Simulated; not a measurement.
## Nudged elastic band run: ClF$_{4}$GeH

input.yaml

```yaml
crystal:
  periodic: [false, false, false]
  atoms:
    - { symbol: Ge, position_ang: [-0.68616, 0.423161, -0.431859] }
    - { symbol: F, position_ang: [-0.003686, -1.09708, -0.83773] }
    - { symbol: F, position_ang: [-1.928144, 0.726912, -1.563502] }
    - { symbol: F, position_ang: [-1.384215, 0.37498, 1.120615] }
    - { symbol: F, position_ang: [0.474129, 1.661517, -0.573494] }
    - { symbol: H, position_ang: [1.666516, -1.497372, 0.691984] }
    - { symbol: Cl, position_ang: [1.861661, -0.592119, 1.593984] }
basis:
  gaussian: { orbitals: def2-SVP }
hamiltonian:
  xc: b3lyp
  dispersion: d4
neb:
  order_check: false
  images: 1
  f_tol: 0.05
  max_iterations: 60
  climbing: true
  final_atoms:
    - { symbol: Ge, position_ang: [-0.17903225, 0.75844304, -0.04255476] }
    - { symbol: F, position_ang: [-0.16240363, -1.9415773, -0.07938652] }
    - { symbol: F, position_ang: [-0.55233471, 0.30801939, -1.64858667] }
    - { symbol: F, position_ang: [-1.37833837, 0.26581924, 1.07124555] }
    - { symbol: F, position_ang: [-0.24635492, 2.47369243, -0.03636967] }
    - { symbol: H, position_ang: [0.71689941, -2.08877824, 0.18503528] }
    - { symbol: Cl, position_ang: [1.80166547, 0.22438043, 0.55061479] }
  initial_path:
    images:
      - { positions_ang: [[-0.68616, 0.423161, -0.431859], [-0.003686, -1.09708, -0.83773], [-1.928144, 0.726912, -1.563502], [-1.384215, 0.37498, 1.120615], [0.474129, 1.661517, -0.573494], [1.666516, -1.497372, 0.691984], [1.861661, -0.592119, 1.593984]] }
      - { positions_ang: [[-0.30495375, 0.50048902, -0.12900179], [-0.18579395, -1.60441153, -0.16150483], [-0.92865666, 0.37790236, -1.71263007], [-1.5349112, 0.37116061, 1.04872262], [0.03896656, 2.20063482, -0.11648823], [0.91545177, -1.57140223, 0.30604719], [1.99999823, -0.27437405, 0.76485312]] }
      - { positions_ang: [[-0.17903225, 0.75844304, -0.04255476], [-0.16240363, -1.9415773, -0.07938652], [-0.55233471, 0.30801939, -1.64858667], [-1.37833837, 0.26581924, 1.07124555], [-0.24635492, 2.47369243, -0.03636967], [0.71689941, -2.08877824, 0.18503528], [1.80166547, 0.22438043, 0.55061479]] }
```

Launched with:

```bash
$ dft run input.yaml --threads 2 --pin off --max-ram 3072MiB --backend cpu --events-out ev --progress --plain --runs-dir out
```

Output, in part (warnings, iteration lines, the closing report on the highest movable image, with atoms numbered from 0):

```
NEB end point (image 0): max|allowed force component| = 1.810e-2 eV/Å (the criterion of neb.relax_end_points is 1.000e-2)
NEB end point (image 2): max|allowed force component| = 5.154e-3 eV/Å (the criterion of neb.relax_end_points is 1.000e-2)
NEB iter   1: max|band force component| = 2.867e0 eV/Å  barrier→ = 1.2268 eV  barrier← = 1.2953 eV  Δτ_max = 0.2000 Å  (82 SCF iters)
NEB iter   2: max|band force component| = 1.406e0 eV/Å  barrier→ = 0.9858 eV  barrier← = 1.0543 eV  Δτ_max = 0.2000 Å  (31 SCF iters)
NEB iter   3: max|band force component| = 8.610e-1 eV/Å  barrier→ = 0.9701 eV  barrier← = 1.0386 eV  Δτ_max = 0.0894 Å  (30 SCF iters)
NEB iter   4: max|band force component| = 2.724e-1 eV/Å  barrier→ = 0.8942 eV  barrier← = 0.9627 eV  CI = image 1  Δτ_max = 0.1056 Å  (30 SCF iters)
NEB iter   5: max|band force component| = 1.851e-1 eV/Å  barrier→ = 0.8881 eV  barrier← = 0.9566 eV  CI = image 1  Δτ_max = 0.0219 Å  (30 SCF iters)
NEB iter   6: max|band force component| = 9.785e-2 eV/Å  barrier→ = 0.8840 eV  barrier← = 0.9525 eV  CI = image 1  Δτ_max = 0.0200 Å  (31 SCF iters)
NEB iter   7: max|band force component| = 2.907e-2 eV/Å  barrier→ = 0.8827 eV  barrier← = 0.9512 eV  CI = image 1  Δτ_max = 0.0000 Å  (58 SCF iters)
Total energy: -79909.63411210 eV, -2936.6248889243 hartree
Atom 0 at    -0.341611     0.399979    -0.150876 Å, force     0.017102     0.007262     0.010265 eV/Å
Atom 1 at     0.058927    -1.445243    -0.484455 Å, force     0.028332     0.010724     0.012339 eV/Å
Atom 2 at    -1.283176     0.384372    -1.587345 Å, force    -0.017283    -0.001965     0.008703 eV/Å
Atom 3 at    -1.427934     0.329350     1.167237 Å, force    -0.016567    -0.005476    -0.009536 eV/Å
Atom 4 at     0.382727     1.947356    -0.346011 Å, force     0.009225    -0.005333    -0.007968 eV/Å
Atom 5 at     0.967683    -1.348351     0.277817 Å, force    -0.025533    -0.010409    -0.019040 eV/Å
Atom 6 at     1.643486    -0.267464     1.123631 Å, force     0.004723     0.005197     0.005239 eV/Å
Dipole moment:     0.325705    -0.319222     0.092955 e Å
```

The run converged. The order of the stationary point at the top wasn't checked. So few images can step over the top or miss a turn of the path. The orbitals stay closed-shell, which can raise the energy where a bond breaks towards radicals; this wasn't checked here.

Final band (atoms are numbered from 1 in the order of the input):

```json
{"image": "0", "path coordinate (Å)": "0.00", "energy (eV)": "0.00", "Ge1–F2 (Å)": "1.72", "H6–Cl7 (Å)": "1.29", "Ge1–Cl7 (Å)": "3.41"}
{"image": "1", "path coordinate (Å)": "1.47", "energy (eV)": "0.88", "Ge1–F2 (Å)": "1.92", "H6–Cl7 (Å)": "1.53", "Ge1–Cl7 (Å)": "2.45"}
{"image": "2", "path coordinate (Å)": "3.25", "energy (eV)": "-0.07", "Ge1–F2 (Å)": "2.70", "H6–Cl7 (Å)": "2.58", "Ge1–Cl7 (Å)": "2.14"}
```

Run time: 31 s on 2 threads of Arm Neoverse V1, with other jobs on the host, peak memory 0.28 GiB.
